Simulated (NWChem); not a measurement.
|  | SMILES | formula | geometry optimised at |
|---|---|---|---|
| A | [CH3][Ga]([OH])[F] | CH4FGaO | PBE-D3(BJ)/def2-SVP |
| B | [CH3][In]([Cl])[Br] | CH3BrClIn | PBE-D3(BJ)/def2-SVP |
| C | [NH2][ZnH] | ZnNH3 | PBE0/def2-SVP |
| D | O1[SiH2]N[SiH2]1 | Si2NH5O | PBE-D3(BJ)/def2-SVP |

Problem. Rank by dipole moment, lowest first, as NWChem gives it at PBE0/def2-TZVPP; def2 core potentials past Kr. Flexible species stand in one conformer each, which need not be the lowest.

Solution. C (0.91 D), A (1.67 D), D (2.12 D), B (3.74 D)
